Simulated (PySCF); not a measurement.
C₅H₇BO, SMILES C=CB(O)C#CC. Heavy atoms are numbered as in [CH2:1]=[CH:2][B:3]([OH:4])[C:5]#[C:6][CH3:7]. Hydrogens are named by the atom that carries them.

The structure is a stationary point at PBE0-D3(BJ)/def2-SVP. This is a generated structure with no PubChem entry under its InChIKey; it may be hypothetical. One conformer was computed; it need not be the lowest.

Computed with PySCF with PBE/def2-TZVP.

ESP charges are fitted to the potential on shells at 1.4 to 2.0 van der Waals radii. Atomic charges (e), one atom of each kind:

```
atom      ESP fit    IAO  meta-Löwdin
--------  -------  -----  -----------
C1 (CH2)      [?]  -0.25        -0.20
C2 (CH)       [?]  -0.27        -0.21
B3           0.75   0.31         0.23
O4 (OH)     -0.66  -0.50        -0.46
C5          -0.79  -0.20        -0.17
C6           0.45   0.00        -0.01
C7 (CH3)    -0.67  -0.44        -0.35
H on C1       [?]   0.15         0.13
H on C2       [?]   0.15         0.12
H on O4       [?]   0.37         0.35
H on C7      0.21   0.18         0.15
```

Complete the blanks. (The exact figures need the calculation; the answer reports its results.)


- C1 (CH2), ESP fit: -0.40
- C2 (CH), ESP fit: -0.24
- H on C1, ESP fit: 0.19
- H on C2, ESP fit: 0.14
- H on O4, ESP fit: 0.44

Give the Mayer and Wiberg (Löwdin basis) orders of the bonds. (An estimate is asked for; the answer gives what the named calculation found.)


| bond | Mayer | Wiberg |
|---|---|---|
| C1–C2 | 1.89 | 2.09 |
| C2–B3 | 1.06 | 1.19 |
| B3–O4 | 1.36 | 1.97 |
| B3–C5 | 1.18 | 1.22 |
| C5–C6 | 2.59 | 2.64 |
| C6–C7 | 1.00 | 1.40 |
